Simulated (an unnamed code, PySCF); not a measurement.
Gas-phase reaction 2 R1 + R2 + 2 R3 → 4 P1 + P2, each structure at its B3LYP-D3(BJ)/def2-TZVP stationary point, reached from a drawn start (curvature not checked).
R1, CH4 (SMILES C) (charge 0, multiplicity 1):
```xyz
5

C      0.00000     0.00000     0.00000
H      0.62892     0.62892     0.62892
H     -0.62892    -0.62892     0.62892
H      0.62892    -0.62892    -0.62892
H     -0.62892     0.62892    -0.62892
```
P1: H2 (SMILES [H][H]), charge 0, multiplicity 1.
R2, H2O (SMILES O) (charge 0, multiplicity 1):
```xyz
3

O      0.000     0.000     0.390
H      0.000     0.765    -0.195
H      0.000    -0.765    -0.195
```
R3: SiH4 (SMILES [SiH4]), charge 0, multiplicity 1.
P2, C2H10OSi2 (SMILES C[SiH](C)O[SiH3]) (charge 0, multiplicity 1):
```xyz
15

Si    -0.54412     0.19873     0.39578
O      1.01187    -0.33947     0.32113
Si     2.58318     0.04482     0.10133
C     -1.02738     0.95259    -1.24297
C     -1.63201    -1.24800     0.83809
H     -0.62623     1.23693     1.45667
H      3.03696     0.99567     1.14456
H      3.38737    -1.19379     0.18259
H      2.78304     0.67028    -1.22866
H     -2.05208     1.33073    -1.20865
H     -0.96752     0.21422    -2.04588
H     -0.37288     1.78707    -1.50358
H     -1.32834    -1.68939     1.78913
H     -2.67520    -0.93584     0.92855
H     -1.57665    -2.02456     0.07193
```

P less R. No zero-point or thermal terms. One arrangement of each flexible species, with no search for the lowest.

Frozen-core correlation throughout. CBS(a, b) extrapolates the correlation energy as X⁻³ and adds the Hartree–Fock energy of set b.

Programs: unnamed code (Gaussian orbitals); PySCF for the D3/D4 terms. No computed number here is a measurement.

PBE/def2-TZVPP gives -76.9 kJ/mol for the reaction energy.

Question: Predict the shift from PBE, with its sign, for: PBE-D3(BJ)/def2-TZVPP, r2SCAN/def2-TZVPP, B3LYP/def2-TZVPP, wB97M-V/def2-TZVPP, B2PLYP/def2-TZVPP, MP2/CBS(cc-pV(T+d)Z, cc-pV(Q+d)Z), MP2/CBS(cc-pV(T+d)Z, cc-pV(Q+d)Z) + ΔCCSD(T)/cc-pV(T+d)Z.

Answer: PBE-D3(BJ)/def2-TZVPP -15.6; r2SCAN/def2-TZVPP -34.1; B3LYP/def2-TZVPP 2.3; wB97M-V/def2-TZVPP -31.3; B2PLYP/def2-TZVPP -16.7; MP2/CBS(cc-pV(T+d)Z, cc-pV(Q+d)Z) -58.2; MP2/CBS(cc-pV(T+d)Z, cc-pV(Q+d)Z) + ΔCCSD(T)/cc-pV(T+d)Z -34.0 kJ/mol. 1 of 7 lie above PBE; the widest gap is to MP2/CBS(cc-pV(T+d)Z, cc-pV(Q+d)Z).

The unnamed code is an electronic-structure program.
